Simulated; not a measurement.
A geometry relaxed with PBE0-D3(BJ)/def2-TZVP, charge 0, multiplicity 1:

```xyz
10

Si     2.6939     0.1745     0.4955
C      1.2627    -0.1952    -0.2952
Si    -0.2292    -0.5229    -0.9962
Si    -2.2249     0.1665    -0.0146
H      3.3331    -0.7179     1.4898
H      3.4645     1.4162     0.2547
H     -0.3357    -1.2627    -2.2823
H     -3.1039    -1.0066     0.2415
H     -1.9110     0.8511     1.2634
H     -2.9494     1.0970    -0.9220
```

Question: Write the SMILES and the bond lengths and angles.

Answer: `[SiH2]=C=[SiH][SiH3]`
Bonded distances (Å): Si1–C2 1.676, Si1–H5 1.481, Si1–H6 1.481, C2–Si3 1.681, Si3–Si4 2.328, Si3–H7 1.488, Si4–H8 1.488, Si4–H9 1.483, Si4–H10 1.488. Bond angles (°): C2–Si1–H5 123.5, C2–Si1–H6 123.5, H5–Si1–H6 112.9, Si1–C2–Si3 176.0, C2–Si3–Si4 121.8, C2–Si3–H7 121.4, Si4–Si3–H7 116.8, Si3–Si4–H8 110.2, Si3–Si4–H9 108.6, Si3–Si4–H10 110.2, H8–Si4–H9 109.9, H8–Si4–H10 108.1, H9–Si4–H10 109.9.
